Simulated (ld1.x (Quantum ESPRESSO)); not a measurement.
**Pseudopotential generation for lithium: ultrasoft, PBEsol, non-relativistic.**

ld1.x (Quantum ESPRESSO) 7.5 input, shortened:

```
&input
   title='Li', zed=3., rel=0, dft='PBESOL', iswitch=3,
   config='[He] 2s1 2p0'
 /
 &inputp
   pseudotype=3, tm=.true., lloc=-1, rcloc=3.50,
   nlcc=.false.,
   which_augfun='PSQ', rmatch_augfun=2.45
 /
4
2S  1  0   1.00   0.00  2.35  2.65  0.0
2S  1  0   0.00   3.30  2.35  2.65  0.0
2P  2  1   0.00   0.00  3.65  4.50  0.0
2P  2  1   0.00   0.30  3.65  4.50  0.0
 &test
   configts(1)='2s1 2p0'
 /
```

All-electron outer shells of the reference configuration (PBEsol, non-relativistic, ld1.x):

```csv
shell,level (eV),outermost node (bohr),outermost maximum (bohr)
2s,-2.82,0.84,3.16
2p,-1.06,–,3.91
```

(1) Does this generation succeed?

Answers

(1) No. ld1.x (Quantum ESPRESSO) 7.5 stopped with "chargeps: negative rho": the pseudo-density turned negative during the self-consistent test, most likely because a state had been found with a wrong node count and its wave set to zero before. Before that it printed "Warning: n=1, l=0 expected 0 nodes, found 1".

Timing: the calculation behind this lasted 1.1 s of wall time on one thread (processor not recorded).
